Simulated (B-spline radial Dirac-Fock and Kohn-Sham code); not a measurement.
**1s emission of Hs⁺**

System: Hs⁺ in the configuration 1s2 2s2 2p6 3s2 3p6 3d10 4s2 4p6 4d10 4f14 5s2 5p6 5d10 5f14 6s2 6p6 6d5 7s2 (predicted ground configuration).

Model: independent-particle radiative and Coulomb Auger rates from relativistic LDA hole-state orbitals, with Dirac-Fock energies. Program: a radial atomic solver.

```csv
line,multipole,energy (eV),rate (s⁻¹),share (%)
K-L1,M1,138265.9,1.07e+15,0.412
Kα2 (K-L2),E1,139323.6,8.08e+16,31.2
Kα1 (K-L3),E1,148041.1,1.18e+17,45.4
K-M1,M1,163734.8,3.46e+14,0.134
Kβ3 (K-M2),E1,164226.3,1.36e+16,5.26
Kβ1 (K-M3),E1,166330.8,2.83e+16,10.9
Kβ5'' (K-M4),E2,167076.9,6.84e+14,0.264
Kβ5' (K-M5),E2,167449.5,6.95e+14,0.268
K-N1,M1,170397.8,1.07e+14,0.0412
Kβ2'' (K-N2),E1,170632.3,3.52e+15,1.36
Kβ2' (K-N3),E1,171227.2,7.95e+15,3.07
K-N4,E2,171589.2,2.25e+14,0.0869
K-N5,E2,171689.1,2.32e+14,0.0893
K-O2,E1,172471.1,9.76e+14,0.377
K-O3,E1,172633.2,2.20e+15,0.849
K-O4,E2,172784.4,5.80e+13,0.0224
K-O5,E2,172808.2,5.89e+13,0.0227
K-P2,E1,172957.7,1.99e+14,0.0766
K-P3,E1,172989.3,3.97e+14,0.153
```

The listed lines hold 100.0 % of the radiative rate. The radiative width is 171 eV in the length form and 175 eV in the velocity form; the two differ because the transition energies are not eigenvalue differences of the potential that gave the orbitals. Kα2/Kα1 is 0.686 and Kβ/Kα is 0.301.

Values without a named source are computed, but for edge energies of neutral atoms, which are taken from tables.
